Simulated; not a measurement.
The numbers below are computed, except where a source is named.
Rf+, configuration [Rn] 5f14 6d1 7s2. Code: a radial shooting solver on a logarithmic mesh with Libxc functionals. Model: non-relativistic Kohn-Sham, PBE, spin-polarised, spherical densities, point nucleus; open shells are filled with parallel spins first (spin-orbit coupling, left out, can overturn this in heavy ions); relativity is left out, which matters for an element this heavy.

Radial electron density D(r) = 4 pi r^2 rho(r):

```
   r/bohr * D(r) (the largest magnitude, 198, reaches the edge; | marks zero)
0.0005686 |*
0.0006673 |*
0.0007831 |*
 0.000919 | *
 0.001078 |  *
 0.001266 |  *
 0.001485 |    *
 0.001743 |     *
 0.002045 |       *
   0.0024 |         *
 0.002816 |            *
 0.003305 |               *
 0.003879 |                  *
 0.004552 |                      *
 0.005341 |                          *
 0.006268 |                              *
 0.007356 |                                 *
 0.008632 |                                   *
  0.01013 |                                     *
  0.01189 |                                     *
  0.01395 |                                    *
  0.01637 |                                   *
  0.01921 |                                  *
  0.02254 |                                    *
  0.02646 |                                        *
  0.03105 |                                             *
  0.03643 |                                                   *
  0.04275 |                                                      *
  0.05017 |                                                     *
  0.05888 |                                                  *
   0.0691 |                                               *
  0.08108 |                                                *
  0.09515 |                                                    *
   0.1117 |                                                      *
    0.131 |                                                   *
   0.1538 |                                           *
   0.1805 |                                      *
   0.2118 |                                       *
   0.2485 |                                          *
   0.2916 |                                      *
   0.3422 |                           *
   0.4016 |                  *
   0.4713 |               *
   0.5531 |                *
    0.649 |                *
   0.7616 |            *
   0.8938 |        *
    1.049 |     *
    1.231 |    *
    1.444 |  *
    1.695 | *
    1.989 |*
    2.334 |*
    2.739 *
    3.215 *
    3.772 *
    4.427 *
    5.195 *
    6.097 *
    7.154 *
    8.396 *
    9.853 *
```

D(r) has 5 maxima, at r = 0.0110, 0.0449, 0.111, 0.251, 0.599 bohr, and minima at 0.0183, 0.0725, 0.189, 0.471 bohr, inside which lie 1.89, 11.40, 31.59, 62.00 electrons.

The run behind this took 0.43 s of wall time on one thread (processor not recorded).
